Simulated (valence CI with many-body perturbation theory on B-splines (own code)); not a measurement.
Db LXXIII: key properties

Calculated by configuration interaction combined with many-body perturbation theory (CI+MBPT): five valence electrons over a frozen Dirac-Fock core [Ar] 3d10, radial functions for each j: 11 s, 11 p, 10 d, 8 f, 5 g, 2 h, with the one-electron correlation potential Σ1, the two-electron term Σ2, the three-electron term Σ3, Breit, model QED; selected CI, second order for the rest, scaled by the run's own slope (own B-spline code, finite nucleus).

The last digits are not significant, and no measured levels were compared; by estimate large intervals hold to a few tenths of a per cent, small ones and those within an open d or f shell to about a per cent. Among the levels kept, up to 2200 cm⁻¹ of a level comes from second order outside the variational space, and about a tenth of that is noise between levels of different J, which matters for small intervals.

Levels are named by their leading jj configuration (3d3/2^4 stands for four electrons in 3d with j = 3/2), which in mixed levels can hold well under half, so a name can repeat and another be missing.

Rates and lifetimes use the calculated energies. Strong lines usually hold to 10 to 20 %, long lifetimes can be off by a factor of two.

(1) What is the ground level?

(2) How well does LS coupling describe the low levels?

(3) Where does the other parity begin?

(4) Name the longest-lived excited levels whose lifetime is computed, and their main decay.

(5) Among levels below 134.12 Ry, which E1 lines absorb most strongly from the ground level?

(6) What is the ionisation energy?

## Answers

(1) (4s^2 4p1/2^2 4p3/2) J=3/2, composition 49 % 4s2.4p3 2P° + 28 % 4s2.4p3 2D° + 23 % 4s2.4p3 4S°, g = 1.329.

(2) Among the lowest 20 levels the leading LS term, summed over configurations, holds 55 % on average. For single configurations the figures are 54 % in LS and 98 % in jj coupling. Terms mix most in the J = 5/2 level at 29.89 Ry, where the leading one holds 36 %.

(3) At (4s^2 4p1/2^2 4d3/2) J=3/2, 19.89 Ry.

(4) (4s^2 4p1/2 4p3/2 4d5/2) J=9/2 at 76.44 Ry lives 1.95 ns, mostly by E2 to (4s^2 4p1/2^2 4d5/2) J=5/2; (4s^2 4p1/2 4p3/2^2) J=1/2 at 48.40 Ry lives 648 ps, mostly by M1 to (4s^2 4p1/2^2 4p3/2) J=3/2; (4s^2 4p1/2 4p3/2^2) J=3/2 at 46.95 Ry lives 426 ps, mostly by M1 to (4s^2 4p1/2^2 4p3/2) J=3/2.

(5) to (4s^2 4p1/2 4p3/2 4d3/2) J=5/2 at 1.318 nm, f = 0.904; to (4s^2 4p1/2 4p3/2 4d3/2) J=3/2 at 1.312 nm, f = 0.885; to (4s 4p1/2^2 4p3/2^2) J=3/2 at 1.446 nm, f = 0.370.

(6) 5536.3 eV; NIST lists 5530 ± 70 eV (theoretical).

Cost: the calculation behind this took 5.2 min of wall time on one thread of Intel Xeon Platinum 8488C (Sapphire Rapids). The host was shared with other jobs.
